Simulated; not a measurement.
Values are calculated unless marked as measured or tabulated.
Ionisation ladder of americium, from Am22+ to Am43+. Each ion is in the ground configuration listed by NIST, and IE = E(next ion) - E(this ion). Level of theory: non-relativistic Kohn-Sham, PBE, spin-polarised, spherical densities, point nucleus; open shells are filled with parallel spins first (spin-orbit coupling, left out, can overturn this in heavy ions); relativity is left out, which matters for an element this heavy (a radial shooting solver on a logarithmic mesh with Libxc functionals).

| species | configuration | E (hartree) | IE, Delta-SCF (eV) | -e(HOMO) (eV) | HOMO | <r> HOMO (bohr) | IE, NIST (eV) | kind | error (eV) |
|---|---|---|---|---|---|---|---|---|---|
| Am22+ | [Xe] 4f14 5d5 | -27528.7407 | 584.01 | 568.94 | 5d up | 0.737 | 571 | theory | +13.0 |
| Am23+ | [Xe] 4f14 5d4 | -27507.2787 | 614.34 | 599.13 | 5d up | 0.731 | 616 | theory | -1.7 |
| Am24+ | [Xe] 4f14 5d3 | -27484.7020 | 644.95 | 629.61 | 5d up | 0.724 | 646 | theory | -1.0 |
| Am25+ | [Xe] 4f14 5d2 | -27461.0004 | 675.80 | 660.34 | 5d up | 0.718 | 680 | theory | -4.2 |
| Am26+ | [Xe] 4f14 5d1 | -27436.1652 | 706.83 | 691.29 | 5d up | 0.712 | 711 | theory | -4.2 |
| Am27+ | [Xe] 4f14 | -27410.1896 | 844.12 | 827.89 | 5p | 0.677 | 870 | theory | -25.9 |
| Am28+ | [Kr] 4d10 4f14 5s2 5p5 | -27379.1687 | 876.55 | 860.35 | 5p down | 0.672 | 900 | theory | -23.5 |
| Am29+ | [Kr] 4d10 4f14 5s2 5p4 | -27346.9561 | 908.91 | 892.74 | 5p down | 0.668 | 940 | theory | -31.1 |
| Am30+ | [Kr] 4d10 4f14 5s2 5p3 | -27313.5544 | 949.69 | 932.99 | 5p up | 0.663 | 980 | theory | -30.3 |
| Am31+ | [Kr] 4d10 4f14 5s2 5p2 | -27278.6540 | 983.04 | 966.38 | 5p up | 0.659 | 1090 | theory | -107.0 |
| Am32+ | [Kr] 4d10 4f14 5s2 5p1 | -27242.5280 | 1016.3 | 999.68 | 5p up | 0.655 | 1130 | theory | -113.7 |
| Am33+ | [Kr] 4d10 4f14 5s2 | -27205.1800 | 1110.2 | 1093.1 | 5s | 0.640 | 1240 | theory | -129.8 |
| Am34+ | [Kr] 4d10 4f14 5s1 | -27164.3817 | 1147.5 | 1130.2 | 5s up | 0.637 | 1280 | theory | -132.5 |
| Am35+ | [Kr] 4d10 4f14 | -27122.2133 | 1537.6 | 1504.1 | 4f | 0.316 | 1410 | theory | +127.6 |
| Am36+ | [Kr] 4d10 4f13 | -27065.7065 | 1605.3 | 1571.3 | 4f down | 0.313 | 1490 | theory | +115.3 |
| Am37+ | [Kr] 4d10 4f12 | -27006.7142 | 1673.9 | 1639.4 | 4f down | 0.310 | 1570 | theory | +103.9 |
| Am38+ | [Kr] 4d10 4f11 | -26945.2012 | 1743.4 | 1708.5 | 4f down | 0.307 | 1650 | theory | +93.4 |
| Am39+ | [Kr] 4d10 4f10 | -26881.1331 | 1813.8 | 1778.5 | 4f down | 0.304 | 1730 | theory | +83.8 |
| Am40+ | [Kr] 4d10 4f9 | -26814.4763 | 1885.1 | 1849.3 | 4f down | 0.301 | 1820 | theory | +65.1 |
| Am41+ | [Kr] 4d10 4f8 | -26745.1984 | 1957.3 | 1921.1 | 4f down | 0.299 | 1900 | theory | +57.3 |
| Am42+ | [Kr] 4d10 4f7 | -26673.2680 | 2048.4 | 2011.2 | 4f up | 0.295 | 1980 | theory | +68.4 |
| Am43+ | [Kr] 4d10 4f6 | -26597.9890 | 2123.6 | 2085.8 | 4f up | 0.293 | 2070 | theory | +53.6 |

Reference values: NIST Atomic Spectra Database (exp. = measured, semi-emp. = semi-empirical, theory = theoretical value adopted there). The ionisation energy per charge of the ion left behind rises most, in proportion, at Am35+ ([Kr] 4d10 4f14), from 32.785 to 42.712 eV. Relativity is left out here, which matters for elements this heavy. Open shells are spherical and high-spin; term and fine-structure splittings are not resolved.

Timing: 23 timed runs behind this took 0.15 to 0.23 s of wall time each (median 0.18 s), on one thread (processor not recorded).
